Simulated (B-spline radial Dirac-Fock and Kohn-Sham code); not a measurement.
Relativistic shifts of the levels of Fr¹⁸⁺

System: francium as Fr¹⁸⁺, 1s2 2s2 2p6 3s2 3p6 3d10 4s2 4p6 4d10 4f14 5s2 5p6 5d1.

Both columns are ΔSCF binding energies of the configuration average from an atomic code on a B-spline grid: non-relativistic Hartree-Fock with a point nucleus, and Dirac-Fock with a finite nucleus and the Coulomb interaction alone, averaged over the two j levels with weights 2j+1.

```tsv
shell	Hartree-Fock (eV)	Dirac-Fock (eV)	shift (eV)	shift (%)
1s	90353.1	102134.4	+11781.26	+13.04
2s	15906.8	19124.2	+3217.41	+20.23
2p	15345.2	16445.5	+1100.27	+7.17
3s	4245.6	5066.5	+820.96	+19.34
3p	3975.4	4289.5	+314.13	+7.90
3d	3476.1	3451.4	-24.71	-0.71
4s	1327.4	1546.2	+218.84	+16.49
4p	1204.1	1284.2	+80.08	+6.65
4d	976.0	968.0	-8.07	-0.83
4f	663.8	637.4	-26.34	-3.97
5s	534.6	591.8	+57.17	+10.69
5p	481.0	500.5	+19.50	+4.05
5d	398.8	396.1	-2.74	-0.69
```

Relativity binds 1s, 2s, 2p, 3s, 3p, 4s, 4p, 5s, 5p more strongly, among those listed most of all 2s in relative terms, and 3d, 4d, 4f, 5d more weakly, because the contracted s and p shells screen the nucleus better.

Values without a named source are computed, but for edge energies of neutral atoms, which are taken from tables.
